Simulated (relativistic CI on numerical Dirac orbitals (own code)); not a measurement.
Electric-dipole lines of Fl91+

Calculated at this level of theory: Dirac-Coulomb-Breit CI, orbitals from a KLI potential per configuration, model QED (radiative potential, 1s self-energy scaled to tabulated hydrogen-like ionisation energies up to Z = 110 and extrapolated), unscaled Slater integrals (own radial code, finite nucleus).

CI space (outside the closed core [Ne]): 3s2 3p6 3d5, 3s2 3p5 3d6, 3s2 3p4 3d7, 3s 3p6 3d6, 3p6 3d7, 3s2 3p6 3d4 4s, 3s 3p5 3d7, 3s2 3p6 3d4 4p, 3s2 3p6 3d4 4d, 3s2 3p5 3d5 4s, 3s2 3p6 3d4 4f, 3s2 3p6 3d3 4s2, 3s2 3p6 3d3 4s 4d, 3s2 3p6 3d4 5s, 3s2 3p6 3d3 4p2, 3p6 3d6 4s. Levels of other configurations are missing.

```
λ vac (Å)                      Lower                       Upper   A (s⁻¹)  log gf  S velocity/length
   10.345     3s2 3p6 3d5 2G_7/2 [8]    3s2 3p5 3d6 2F°_5/2 [87]  7.94e+12   -0.12               0.91
   10.370     3s2 3p6 3d5 4P_5/2 [2]    3s2 3p5 3d6 4D°_3/2 [76]  9.14e+12   -0.23               0.88
   10.376    3s2 3p6 3d5 2H_11/2 [3]    3s2 3p5 3d6 2G°_9/2 [81]  9.72e+12    0.20               0.81
   10.392     3s2 3p6 3d5 4G_7/2 [4]    3s2 3p5 3d6 2D°_5/2 [82]  1.15e+13    0.05               0.84
   10.405     3s2 3p6 3d5 2G_9/2 [6]    3s2 3p5 3d6 2F°_7/2 [83]  1.34e+13    0.24               0.82
   10.407   3s2 3p6 3d5 4G_11/2 [12]   3s2 3p5 3d6 2H°_9/2 [124]  1.00e+13    0.21               0.82
   10.437   3s2 3p6 3d5 2I_13/2 [14]  3s2 3p5 3d6 2H°_11/2 [127]  1.35e+13    0.42               0.80
   10.448     3s2 3p6 3d5 2D_5/2 [1]    3s2 3p5 3d6 2P°_3/2 [36]  1.25e+13   -0.09               0.84
   10.450    3s2 3p6 3d5 4G_9/2 [15]   3s2 3p5 3d6 2F°_7/2 [125]  9.48e+12    0.09               0.85
   10.465     3s2 3p6 3d5 2D_5/2 [1]    3s2 3p5 3d6 2D°_5/2 [35]  1.49e+13    0.17               0.95
   10.565     3s2 3p6 3d5 4P_5/2 [2]    3s2 3p5 3d6 2F°_5/2 [67]  4.76e+12   -0.32               0.92
   10.571    3s2 3p6 3d5 2H_11/2 [3]    3s2 3p5 3d6 2G°_9/2 [73]  3.73e+12   -0.20               0.83
   10.595   3s2 3p5 3d6 2D°_5/2 [35]    3s2 3p4 3d7 2D_5/2 [155]  2.27e+13    0.36               0.88
   10.598    3s2 3p6 3d5 2H_11/2 [3]   3s2 3p5 3d6 2H°_11/2 [72]  1.13e+13    0.36               0.92
   10.619  3s2 3p5 3d6 4G°_11/2 [19]   3s2 3p4 3d7 4G_11/2 [126]  8.86e+12    0.25               0.96
   10.696     3s2 3p6 3d5 2G_9/2 [6]    3s2 3p5 3d6 2G°_9/2 [73]  6.43e+12    0.04               0.97
   10.753     3s2 3p6 3d5 2G_7/2 [8]    3s2 3p5 3d6 2G°_7/2 [77]  6.46e+12   -0.05               0.88
   10.794     3s2 3p6 3d5 2D_5/2 [1]    3s2 3p5 3d6 2F°_7/2 [31]  4.27e+12   -0.22               0.96
   10.866   3s2 3p6 3d5 4G_11/2 [12]  3s2 3p5 3d6 4G°_11/2 [107]  6.04e+12    0.11               0.89
   10.875   3s2 3p6 3d5 2I_13/2 [14]  3s2 3p5 3d6 2I°_13/2 [109]  6.60e+12    0.21               0.90
```

Terms are leading LS components. Brackets give the number of a level in order of energy, since labels repeat. The list gives strong lines, with weight on those to low levels, among the lowest 200 of 2787 levels, so that lines to higher ones, which can be the strongest, are missing. Levels whose partners in the same complex of configurations lie outside the list can be far off, and so can their lines. Rates are taken at the computed energies, electric ones in the length gauge. A velocity-to-length ratio far from 1 marks an uncertain rate.

At this charge energies of transitions that change n are usually good to better than 1 %, and those within a shell (Δn = 0) to a few per cent.

LS names give the leading component of a level, which can be under half, so a name can repeat, a term be missing and a line seem to break the LS rules.

Cost: the run behind this took 1.5 s of wall time on one thread (processor not recorded).
